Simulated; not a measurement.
Pu47+, 47 electrons, occupied as [Kr] 4d10 4f1.

Method: scalar-relativistic Kohn-Sham, LDA (Slater exchange, VWN5 correlation), spin-polarised, spherical densities, finite nucleus; open shells are filled with parallel spins first (spin-orbit coupling, left out, can overturn this in heavy ions); Fermi nuclear charge, rms radius 5.8948 fm; computed with a radial shooting solver on a logarithmic mesh with Libxc functionals.

Energy parts (eV):
total: -764314.54
kinetic: 912461.68
electron-nucleus: -1836746.83
Hartree: 170452.36
exchange-correlation: -10481.74

Orbitals (lengths in bohr, moments of r in powers of bohr):
| orbital | occ. | eigenvalue (eV) | <r^2> | <1/r> | <r^4> |
|---|---|---|---|---|---|
| 1s down | 1 | -124259.2 | 0.0002467 | 127.3 | 1.751e-07 |
| 1s up | 1 | -124259.2 | 0.0002467 | 127.3 | 1.751e-07 |
| 2s up | 1 | -25193.20 | 0.003674 | 30.04 | 0.00002371 |
| 2s down | 1 | -25193.08 | 0.003674 | 30.04 | 0.00002371 |
| 2p up | 3 | -21175.25 | 0.003318 | 24.82 | 0.00002200 |
| 2p down | 3 | -21175.15 | 0.003318 | 24.82 | 0.00002200 |
| 3s up | 1 | -7999.599 | 0.02325 | 11.13 | 0.0008114 |
| 3s down | 1 | -7997.660 | 0.02324 | 11.13 | 0.0008110 |
| 3p up | 3 | -6884.545 | 0.02498 | 9.671 | 0.0009683 |
| 3p down | 3 | -6882.503 | 0.02497 | 9.674 | 0.0009677 |
| 3d up | 5 | -5956.951 | 0.02073 | 8.944 | 0.0007379 |
| 3d down | 5 | -5955.335 | 0.02072 | 8.946 | 0.0007372 |
| 4s up | 1 | -3451.444 | 0.09646 | 5.189 | 0.01301 |
| 4s down | 1 | -3448.894 | 0.09651 | 5.187 | 0.01303 |
| 4p up | 3 | -3056.398 | 0.1086 | 4.626 | 0.01669 |
| 4p down | 3 | -3054.047 | 0.1087 | 4.624 | 0.01671 |
| 4d up | 5 | -2692.304 | 0.1102 | 4.278 | 0.01783 |
| 4d down | 5 | -2689.955 | 0.1103 | 4.276 | 0.01786 |
| 4f up | 1 | -2355.060 | 0.09327 | 4.013 | 0.01366 |
| 4f down | 0 | -2352.232 | 0.09337 | 4.012 | 0.01369 |

The highest occupied level is 4f up at -2355.1 eV. For comparison, the ionisation energy in NIST's Atomic Spectra Database is 2390 eV (theoretical). In exact Kohn-Sham theory the highest level is minus the ionisation energy; the functional's error, spin-orbit coupling or QED terms that a run lacks, the filling of open shells and the uncertainty of a tabulated value can all part the two. Summed over all electrons, <r^2> = 2.472 bohr^2, which gives a Langevin (diamagnetic) susceptibility term of -1.96 x 10^-6 cm^3/mol. Spin moment in Bohr magnetons: 1.

Cost: the run behind this took 0.22 s of wall time on one thread (processor not recorded).
